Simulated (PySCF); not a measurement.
Unrelated species, one level of theory. Level of theory: TDDFT PBE0/def2-SVPD, vertical, gas phase, core orbitals frozen in the response in PySCF 2.14.0, density-fitted response routines. Geometries: GFN2-xTB; one conformer of each isolated species. Triplets are in the Tamm–Dancoff approximation.

Question: Rank by computed lowest singlet excitation energy, lowest first.
A. `O=C1OCC=C1[SiH2]Cl`
B. `COC(=O)[SiH](O)O`
C. `N#C[C@H]([SiH3])[SiH]([SiH3])[SiH3]`
D. `C(=O)(CCCl)NCC`
E. `COC(=O)CCCl`
F. `COC1=C[C@@H](F)C=CO1`

Answer: A (4.83 eV), B (5.02 eV), F (5.54 eV), D (5.74 eV), E (6.02 eV), C (6.25 eV).

| SMILES | S1 (eV) | HOMO (eV) | α (au) | LUMO (eV) | T1 (eV) | S1 mainly |
| --- | --- | --- | --- | --- | --- | --- |
| O=C1OCC=C1[SiH2]Cl | 4.83 | -8.30 | 88.0 | -1.78 | 4.00 | H→L (96%) |
| COC(=O)[SiH](O)O | 5.02 | -7.77 | 63.7 | -0.77 | 4.30 | H→L (93%) |
| COC1=C[C@@H](F)C=CO1 | 5.54 | -6.69 | 78.4 | -0.08 | 4.31 | H→L (98%) |
| CCNC(=O)CCCl | 5.74 | -7.31 | 86.2 | 0.23 | 5.21 | H→L (33%) |
| COC(=O)CCCl | 6.02 | -8.34 | 70.5 | -0.06 | 5.46 | H→L (78%) |
| N#C[C@H]([SiH3])[SiH]([SiH3])[SiH3] | 6.25 | -8.31 | 141.0 | -0.98 | 5.51 | H→L (91%) |

H and L stand for HOMO and LUMO.

Cost: 6 timed runs behind this (TDDFT PBE0/def2-SVPD; inputs of 13 to 18 atoms) took 32 s to 2.1 min of wall time each (median 43 s), on one thread of various Arm Neoverse and Intel Xeon processors. The hosts were shared with other jobs, which can slow a run.
